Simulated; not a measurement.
W(CH)Me3 (C4H10W), relaxed as a singlet with RKS PBE-D4/def2-SVP, starting from the GFN2-xTB geometry. Force threshold 0.02 eV/Å.

In the def2 sets W takes a core potential; there is no spin–orbit coupling. The restricted singlet is unstable towards broken spin symmetry in Hartree–Fock (as tested in another run); at PBE-D4/def2-SVP this wasn't settled. The relaxation made no stability test and no search for a lower SCF solution.

Start:

| atom | x (Å) | y (Å) | z (Å) |
| --- | --- | --- | --- |
| W1 | -0.036 | -0.050 | -0.115 |
| C2 | -0.582 | -0.749 | -1.755 |
| H3 | -0.899 | -1.150 | -2.705 |
| C4 | 2.095 | 0.222 | -0.394 |
| H5 | 2.476 | 0.739 | 0.505 |
| H6 | 2.365 | 0.819 | -1.276 |
| H7 | 2.610 | -0.747 | -0.480 |
| C8 | -0.599 | -1.610 | 1.281 |
| H9 | -0.192 | -1.323 | 2.268 |
| H10 | -0.216 | -2.606 | 1.026 |
| H11 | -1.694 | -1.688 | 1.369 |
| C12 | -1.189 | 1.781 | 0.034 |
| H13 | -2.272 | 1.641 | -0.077 |
| H14 | -0.871 | 2.517 | -0.719 |
| H15 | -0.995 | 2.204 | 1.037 |

Q: Estimate the energy that the relaxation releases and the steps that it takes.

A: 0.33 eV, in 7 steps; 8.5 s on 4 threads of Arm Neoverse V2 on a shared host. No frequencies were taken in this run, so the end may be a saddle point.

Q: Does the start keep its bonding?

A: By distances, no bond broke or formed. The bond that changes most is W1–C2, from 1.86 to 1.76 Å (atoms count from 1).

Q: Predict the relaxed structure.

A: 
Cartesian coordinates in Å:
```
W -0.0309 -0.0398 -0.0939
C -0.5483 -0.6996 -1.6441
H -0.8710 -1.1127 -2.6122
C 2.0493 0.2079 -0.3764
H 2.5051 0.6451 0.5445
H 2.2750 0.8715 -1.2396
H 2.5360 -0.7704 -0.5868
C -0.5909 -1.5643 1.2591
H -0.2953 -1.2746 2.2963
H -0.1167 -2.5382 1.0082
H -1.6916 -1.7259 1.2325
C -1.1513 1.7479 0.0367
H -2.2451 1.5567 -0.0210
H -0.8992 2.4319 -0.8038
H -0.9251 2.2645 1.0005
```
Bond lengths: 4 × C–W 1.76 to 2.11 Å; 10 × C–H 1.10 to 1.12 Å.
